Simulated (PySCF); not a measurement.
Choosing a molecule for a target property.

Each SMILES stands for a single optimised conformer of the isolated species, non-relativistic unless stated; the electronic structure was computed with PySCF and density fitting.

Dipoles, sizes and rotational constants follow the conformer. The torsions of the flexible species, by atom-mapped SMILES:
- `[SiH3:1][O:2][c:3]1[cH:4][n:5][cH:6][nH:7]1`: Si1–O2–C3–C4 0°
- `[CH3:1][C@H:2]([F:3])[S:4](=[O:5])(=[O:6])[Cl:7]`: C1–C2–S4–O5 176°

(1) Wanted: HOMO energy below -7.5 eV (PBE0/def2-SVPD) and electronic spatial extent ⟨r²⟩ about the centre of nuclear charge above 1400 bohr² (PBE0/def2-SVPD), at GFN2-xTB geometries. Which candidate meets both?
A. `[SiH3]S`
B. `[SiH2]1[SiH2][SiH2][SiH2][SiH2]1`
C. `C[C@H](F)S(=O)(=O)Cl`
D. `Clc1cpcpc1`
E. `[SiH3]Oc1cnc[nH]1`

(2) Wanted: HOMO–LUMO gap between 5.7 eV and 7.4 eV (PBE0/def2-SVPD) and smallest rotational constant below 4 GHz (GFN2-xTB), at GFN2-xTB geometries. Which candidate meets both?
A. `[SiH3]S`
B. `Clc1cpcpc1`
C. `[SiH3]OC1=CN=CN1`
D. `C[C@H](F)S(=O)(=O)Cl`

(3) Wanted: dipole moment above 2 D (PBE0/def2-SVPD) and lowest triplet excitation (Tamm–Dancoff) above 4.6 eV (TDA PBE0/def2-SVPD), at GFN2-xTB geometries. Which candidate meets both?
A. `[SiH3]Oc1cnc[nH]1`
B. `[SiH3]S`
C. `Clc1cpcpc1`
D. `[SiH2]1[SiH2][SiH2][SiH2][SiH2]1`
E. `C[C@H](F)S(=O)(=O)Cl`

Answers

(1) B. Computed values:
| species | HOMO energy | electronic spatial extent ⟨r²⟩ about the centre of nuclear charge |
| --- | --- | --- |
| C[C@H](F)S(=O)(=O)Cl | -9.33 eV | 915 bohr² |
| [SiH2]1[SiH2][SiH2][SiH2][SiH2]1 | -7.92 eV | 1500 bohr² |
| Clc1cpcpc1 | -7.66 eV | 1301 bohr² |
| [SiH3]S | -7.39 eV | 243 bohr² |
| [SiH3]Oc1cnc[nH]1 | -6.21 eV | 1008 bohr² |

(2) C. Computed values:
```csv
species,HOMO–LUMO gap,smallest rotational constant
Clc1cpcpc1,5.25 eV,0.783 GHz
[SiH3]OC1=CN=CN1,6.08 eV,1.124 GHz
[SiH3]S,7.20 eV,6.170 GHz
C[C@H](F)S(=O)(=O)Cl,7.50 eV,1.553 GHz
```

(3) E. Computed values:
```
                         species  dipole moment  lowest triplet excitation (Tamm–Dancoff)
[SiH2]1[SiH2][SiH2][SiH2][SiH2]1         0.00 D                                   4.75 eV
                      Clc1cpcpc1         0.49 D                                   2.93 eV
                         [SiH3]S         1.36 D                                   5.49 eV
               [SiH3]Oc1cnc[nH]1         3.27 D                                   4.46 eV
            C[C@H](F)S(=O)(=O)Cl         3.86 D                                   5.24 eV
```

Run times: 5 timed runs behind this (TDDFT PBE0/def2-SVPD; inputs of 6 to 15 atoms) needed 4.7 to 43 s of wall time each (median 25 s), on one thread of various Arm Neoverse and Intel Xeon processors (where recorded). Some hosts were shared with other jobs.
